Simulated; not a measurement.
Geometry optimisation of RuCp(C5H4SiH3) (C10H12RuSi).

```yaml
crystal:
  periodic: [false, false, false]
  atoms:
    - {symbol: Ru, position_ang: [-0.029135, 0.471355, 0.208326]}
    - {symbol: C, position_ang: [0.623604, 1.452381, 2.038147]}
    - {symbol: C, position_ang: [1.192288, 0.134713, 1.979656]}
    - {symbol: C, position_ang: [0.112926, -0.812483, 1.960946]}
    - {symbol: C, position_ang: [-1.122782, -0.081596, 2.006969]}
    - {symbol: C, position_ang: [-0.806869, 1.318798, 2.055145]}
    - {symbol: H, position_ang: [1.180163, 2.389976, 2.073960]}
    - {symbol: H, position_ang: [2.256357, -0.105159, 1.963273]}
    - {symbol: H, position_ang: [0.214156, -1.898581, 1.927640]}
    - {symbol: H, position_ang: [-2.123683, -0.515390, 2.016207]}
    - {symbol: H, position_ang: [-1.526776, 2.136864, 2.106715]}
    - {symbol: C, position_ang: [0.022525, -0.687474, -1.629058]}
    - {symbol: Si, position_ang: [0.151194, -2.544903, -1.554980]}
    - {symbol: C, position_ang: [-1.191541, 0.097528, -1.581860]}
    - {symbol: C, position_ang: [-0.840398, 1.487364, -1.541177]}
    - {symbol: C, position_ang: [0.590742, 1.583211, -1.560827]}
    - {symbol: C, position_ang: [1.122427, 0.252387, -1.613807]}
    - {symbol: H, position_ang: [1.418318, -2.928918, -0.861752]}
    - {symbol: H, position_ang: [0.165201, -3.171390, -2.915826]}
    - {symbol: H, position_ang: [-1.016780, -3.099494, -0.805820]}
    - {symbol: H, position_ang: [-2.207398, -0.300910, -1.579748]}
    - {symbol: H, position_ang: [-1.538951, 2.324067, -1.506603]}
    - {symbol: H, position_ang: [1.172589, 2.505392, -1.544195]}
    - {symbol: H, position_ang: [2.181815, -0.007718, -1.641330]}
basis:
  gaussian: {orbitals: def2-SVP}
magnetization: {spin_polarized: true, initial_magnetization: 2}
hamiltonian: {xc: r2scan, dispersion: d4}
scf: {lower_state_search: "off"}
output: {orbitals: {seedname: orbitals}}
relax: {f_tol: 0.03, max_steps: 70}
```

```sh
$ dft run in.yaml --threads 2 --pin off --events-out ev --progress --plain --max-ram 32768MiB --backend cuda --devices 0, --max-vram 18GiB
```

Output, abridged:

```
Functional definition: r2SCAN
  name "r2SCAN"
  cite "Furness, Kaplan, Ning, Perdew & Sun, J. Phys. Chem. Lett. 11, 8208 (2020) doi:10.1021/acs.jpclett.0c02405"
  cite "Furness, Kaplan, Ning, Perdew & Sun, J. Phys. Chem. Lett. 11, 9248 (2020) doi:10.1021/acs.jpclett.0c03077"
  parent r2scan
  parameter k0 = 0.174
  parameter k1 = 0.065
  parameter a1 = 4.9479
  exchange = r2scan_x(k0 = k0, k1 = k1, a1 = a1)
  correlation = r2scan_c
these checks for a lower state are left out or cut short: stability, starts, cluster_reference, orbital_swaps, neighbouring_geometries, increment
mean field -21007.81571572 eV, -772.0229879436 hartree, gradient 2.7e-6 eV, S^2 2.017856; 0 other end points of the search recorded, 0 dependent functions left out
the calculation of the forces begins
relax step   1: F+E_penalty+E_count = -21008.06059837 eV  Δ(F+E_penalty+E_count) = +0.000e0 eV  max|allowed force component| = 1.989e0 eV/Å  Δτ_max = 0.0000 Å  (67 SCF iters, accepted)
these checks for a lower state are left out or cut short: stability, starts, cluster_reference, orbital_swaps, neighbouring_geometries, increment
mean field -21008.45907993 eV, -772.0466311423 hartree, gradient 8.7e-6 eV, S^2 2.022580; 0 other end points of the search recorded, 0 dependent functions left out
the calculation of the forces begins
relax step   2: F+E_penalty+E_count = -21008.69720648 eV  Δ(F+E_penalty+E_count) = -6.366e-1 eV  max|allowed force component| = 1.097e0 eV/Å  Δτ_max = 0.1906 Å  (52 SCF iters, accepted)
these checks for a lower state are left out or cut short: stability, starts, cluster_reference, orbital_swaps, neighbouring_geometries, increment
mean field -21008.62565296 eV, -772.0527525884 hartree, gradient 2.0e-6 eV, S^2 2.026074; 0 other end points of the search recorded, 0 dependent functions left out
the calculation of the forces begins
relax step   3: F+E_penalty+E_count = -21008.85952415 eV  Δ(F+E_penalty+E_count) = -1.623e-1 eV  max|allowed force component| = 5.102e-1 eV/Å  Δτ_max = 0.1266 Å  (41 SCF iters, accepted)
these checks for a lower state are left out or cut short: stability, starts, cluster_reference, orbital_swaps, neighbouring_geometries, increment
mean field -21008.66010769 eV, -772.0540187764 hartree, gradient 2.9e-6 eV, S^2 2.026326; 0 other end points of the search recorded, 0 dependent functions left out
the calculation of the forces begins
relax step   4: F+E_penalty+E_count = -21008.89345719 eV  Δ(F+E_penalty+E_count) = -3.393e-2 eV  max|allowed force component| = 2.888e-1 eV/Å  Δτ_max = 0.0406 Å  (38 SCF iters, accepted)
these checks for a lower state are left out or cut short: stability, starts, cluster_reference, orbital_swaps, neighbouring_geometries, increment
mean field -21008.68227901 eV, -772.0548335574 hartree, gradient 3.0e-6 eV, S^2 2.025737; 0 other end points of the search recorded, 0 dependent functions left out
the calculation of the forces begins
relax step   5: F+E_penalty+E_count = -21008.91623137 eV  Δ(F+E_penalty+E_count) = -2.277e-2 eV  max|allowed force component| = 1.486e-1 eV/Å  Δτ_max = 0.0823 Å  (33 SCF iters, accepted)
these checks for a lower state are left out or cut short: stability, starts, cluster_reference, orbital_swaps, neighbouring_geometries, increment
mean field -21008.69331770 eV, -772.0552392216 hartree, gradient 1.7e-6 eV, S^2 2.024541; 0 other end points of the search recorded, 0 dependent functions left out
the calculation of the forces begins
relax step   6: F+E_penalty+E_count = -21008.92822909 eV  Δ(F+E_penalty+E_count) = -1.200e-2 eV  max|allowed force component| = 9.907e-2 eV/Å  Δτ_max = 0.0920 Å  (32 SCF iters, accepted)
these checks for a lower state are left out or cut short: stability, starts, cluster_reference, orbital_swaps, neighbouring_geometries, increment
mean field -21008.70284712 eV, -772.0555894215 hartree, gradient 3.8e-6 eV, S^2 2.023257; 0 other end points of the search recorded, 0 dependent functions left out
the calculation of the forces begins
relax step   7: F+E_penalty+E_count = -21008.94003616 eV  Δ(F+E_penalty+E_count) = -1.181e-2 eV  max|allowed force component| = 1.746e-1 eV/Å  Δτ_max = 0.1967 Å  (33 SCF iters, accepted)
these checks for a lower state are left out or cut short: stability, starts, cluster_reference, orbital_swaps, neighbouring_geometries, increment
mean field -21008.70744913 eV, -772.0557585423 hartree, gradient 2.8e-6 eV, S^2 2.022521; 0 other end points of the search recorded, 0 dependent functions left out
the calculation of the forces begins
relax step   8: F+E_penalty+E_count = -21008.94535477 eV  Δ(F+E_penalty+E_count) = -5.319e-3 eV  max|allowed force component| = 1.639e-1 eV/Å  Δτ_max = 0.0779 Å  (34 SCF iters, accepted)
these checks for a lower state are left out or cut short: stability, starts, cluster_reference, orbital_swaps, neighbouring_geometries, increment
mean field -21008.71072571 eV, -772.0558789541 hartree, gradient 1.9e-6 eV, S^2 2.022234; 0 other end points of the search recorded, 0 dependent functions left out
the calculation of the forces begins
relax step   9: F+E_penalty+E_count = -21008.94963626 eV  Δ(F+E_penalty+E_count) = -4.281e-3 eV  max|allowed force component| = 1.005e-1 eV/Å  Δτ_max = 0.0680 Å  (33 SCF iters, accepted)
these checks for a lower state are left out or cut short: stability, starts, cluster_reference, orbital_swaps, neighbouring_geometries, increment
mean field -21008.71130382 eV, -772.0559001995 hartree, gradient 1.9e-6 eV, S^2 2.022134; 0 other end points of the search recorded, 0 dependent functions left out
the calculation of the forces begins
relax step  10: F+E_penalty+E_count = -21008.95129083 eV  Δ(F+E_penalty+E_count) = -1.655e-3 eV  max|allowed force component| = 2.813e-2 eV/Å  Δτ_max = 0.0772 Å  (34 SCF iters, accepted)
Total energy: -21008.95131325 eV, -772.0647203835 hartree
Atom 0 at    -0.058529     0.857728     0.219710 Å, force     0.006728     0.005378     0.008298 eV/Å
Atom 1 at     0.636825     1.410548     2.282853 Å, force     0.017199     0.000250    -0.003120 eV/Å
Atom 2 at     1.175735     0.112169     2.000991 Å, force    -0.025976    -0.000721    -0.006116 eV/Å
Atom 3 at     0.100718    -0.826872     1.942996 Å, force     0.010553    -0.017867     0.017564 eV/Å
Atom 4 at    -1.113107    -0.079656     2.021705 Å, force     0.018447     0.014084     0.003179 eV/Å
Atom 5 at    -0.792262     1.291923     2.294925 Å, force    -0.022922    -0.002683    -0.011541 eV/Å
Atom 6 at     1.217117     2.314921     2.467267 Å, force     0.006710    -0.000841     0.006923 eV/Å
Atom 7 at     2.237437    -0.126794     1.928152 Å, force     0.002292     0.002524    -0.005916 eV/Å
Atom 8 at     0.187558    -1.890622     1.720601 Å, force     0.001687    -0.004962     0.005620 eV/Å
Atom 9 at    -2.121583    -0.491531     1.967142 Å, force    -0.003633     0.002450    -0.002758 eV/Å
Atom 10 at    -1.510823     2.086614     2.496306 Å, force    -0.007368    -0.000322     0.004359 eV/Å
Atom 11 at     0.027885    -0.707662    -1.659651 Å, force     0.001884    -0.007044    -0.012905 eV/Å
Atom 12 at     0.163384    -2.552901    -1.525264 Å, force    -0.001062    -0.007703    -0.027705 eV/Å
Atom 13 at    -1.173950     0.087183    -1.603541 Å, force     0.003358    -0.002686     0.000869 eV/Å
Atom 14 at    -0.851142     1.473906    -1.759486 Å, force    -0.012069    -0.012832     0.000270 eV/Å
Atom 15 at     0.581573     1.576408    -1.783124 Å, force     0.015906     0.000412     0.014137 eV/Å
Atom 16 at     1.104326     0.251041    -1.639810 Å, force    -0.009647    -0.006014    -0.006708 eV/Å
Atom 17 at     1.432182    -2.923233    -0.821890 Å, force    -0.013868     0.002701     0.000110 eV/Å
Atom 18 at     0.178594    -3.235089    -2.861326 Å, force     0.000121     0.013894     0.028126 eV/Å
Atom 19 at    -1.002852    -3.099238    -0.761437 Å, force     0.013041     0.003999     0.000226 eV/Å
Atom 20 at    -2.190173    -0.308295    -1.548014 Å, force    -0.002841     0.001047    -0.000483 eV/Å
Atom 21 at    -1.568423     2.288813    -1.860089 Å, force    -0.007863     0.006796    -0.006401 eV/Å
Atom 22 at     1.171588     2.485371    -1.902976 Å, force     0.006796     0.008424    -0.006364 eV/Å
Atom 23 at     2.167913     0.005287    -1.616042 Å, force     0.002528     0.001715     0.000338 eV/Å
Dipole moment:    -0.016205     0.250035     0.092155 e Å
Checks for a lower state left out: stability, starts, cluster_reference, orbital_swaps, neighbouring_geometries, increment
```

Hardware: 2 threads of AMD EPYC 7R13 on a shared host and a share (18 GiB) of an NVIDIA H100 80GB HBM3. Wall time 51 s, peak host memory 1.2 GiB.

In the def2 sets Ru takes a core potential; there is no spin–orbit coupling. At r2SCAN-D4/def2-SVP a singlet of charge 0 lies 2.56 eV below the triplet, each at its own geometry.
